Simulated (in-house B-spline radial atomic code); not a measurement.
Lv⁴⁺. Computed with a B-spline radial atomic code. Model: all-electron spherical atom, spin shells full or empty, radial basis limit, no spin-orbit coupling, Breit or QED, empty-state partial waves extrapolated as (l+1/2)^-4, RPA, G0W0 and static COHSEX of the highest shell as one setting changes (uncorrelated shells keep exact exchange).

Configuration taken from the isoelectronic series.

Without the two-electron picture change, core correlation of heavy ions comes too large.

Given: element Lv; charge 4; filled core Rn; hamiltonian one-electron scalar X2C; mean-field start LDA VWN5; highest l of empty states 9; nuclear rms radius 6.1226 fm; highest mean-field shell 7s.

Shell: 5f 7 7, 6d 5 5, 7s 1 1 (electrons up and down).

| lowest nl shells left uncorrelated | RPA correlation energy (hartree) | G0W0 level (eV) | G0W0 minus most complete (meV) | COHSEX level (eV) | removal by RPA minus most complete (meV) |
| --- | --- | --- | --- | --- | --- |
| 0 | -11.242 | -63.138 | 0 | -65.571 | 0 |
| 1 | ? | ? | ? | ? | ? |
| 2 | -10.46 | -63.139 | -0.5 | -65.572 | 0.6 |
| 3 | -9.7307 | -63.137 | 0.8 | -65.569 | -0.4 |
| 4 | -9.5149 | -63.14 | -1.9 | -65.576 | 2.4 |
| 5 | -8.8373 | -63.139 | -0.7 | -65.576 | 1.4 |
| 6 | -7.6797 | -63.132 | 6.3 | -65.564 | -4.2 |
| 7 | -7.4852 | -63.141 | -2.5 | -65.585 | 4.3 |
| 8 | -6.8853 | -63.14 | -1.6 | -65.591 | 3.4 |
| 9 | -5.8065 | -63.124 | 14.5 | -65.566 | -13.4 |
| 10 | -4.2084 | -63.068 | 69.7 | -65.488 | -50.8 |
| 11 | -4.0559 | -63.086 | 52.3 | -65.529 | -33.5 |
| 12 | -3.5495 | -63.093 | 44.8 | -65.561 | -27 |
| 13 | ? | ? | ? | ? | ? |
| 14 | -2.4458 | -63.128 | 10.5 | -65.61 | -2.9 |
| 15 | -1.0087 | -62.808 | 329.9 | -65.09 | -225.7 |
| 16 | -0.66057 | -62.868 | 269.7 | -65.22 | -203.9 |
| 17 | -0.039035 | -61.83 | 1308 | -62.914 | -1661.7 |

Problem. What follows for lowest nl shells left uncorrelated = 13?

Solution. RPA correlation energy -2.6375 hartree; G0W0 level -63.066 eV; G0W0 minus most complete 72.2 meV; COHSEX level -65.495 eV; removal by RPA minus most complete -57.6 meV.

Problem. What follows for lowest nl shells left uncorrelated = 1?

Solution. RPA correlation energy -10.731 hartree; G0W0 level -63.138 eV; G0W0 minus most complete 0.2 meV; COHSEX level -65.57 eV; removal by RPA minus most complete -0.2 meV.

Cost: 18 timed runs behind this took 3.5 to 39 s of wall time each (median 20 s), on one thread of Arm Neoverse N1. The hosts were shared with other jobs, which can slow a run.
